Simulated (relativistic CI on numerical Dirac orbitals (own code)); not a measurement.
U6+: M4,5 absorption edge

Computed with this model: Dirac-Coulomb-Breit CI, orbitals from a KLI potential per configuration, QED by a radiative potential, multiplet model of core-to-valence dipole absorption, unscaled Slater integrals; configurations [Xe] 4f14 5d10 6s2 6p6 → [Ar] 3d9 4s2 4p6 4d10 4f14 5s2 5p6 5d10 5f 6s2 6p6; 300 K; Lorentzian 1.8 eV and Gaussian 0.5 eV FWHM. Energies are those of the free ion, without screening or charge transfer. The branching ratio is the share of the lower-energy edge in the whole absorption, uncertain by about 0.02 where the edges overlap. S is read from ⟨S²⟩ = S(S + 1).

free ion: ground-state S = 0.00, centroid 3631.09 eV, branching ratio 0.607. Peaks (eV, height): 3562.8 (100), 3736.8 (65).

The statistical ratio of this edge is 3/5 = 0.600. Values above it arise where the holes sit mainly in the j = l + 1/2 valence subshell or the ground state has high spin; values below it where core-valence Coulomb terms move weight to the upper edge, as in nearly empty shells. At deep edges of heavy elements the radial integrals of the two core levels differ, which raises the baseline.

Strongest unbroadened transitions for free ion:

```
Energy (eV)  Relative strength
    3562.76              100.0
    3736.74               64.7
```
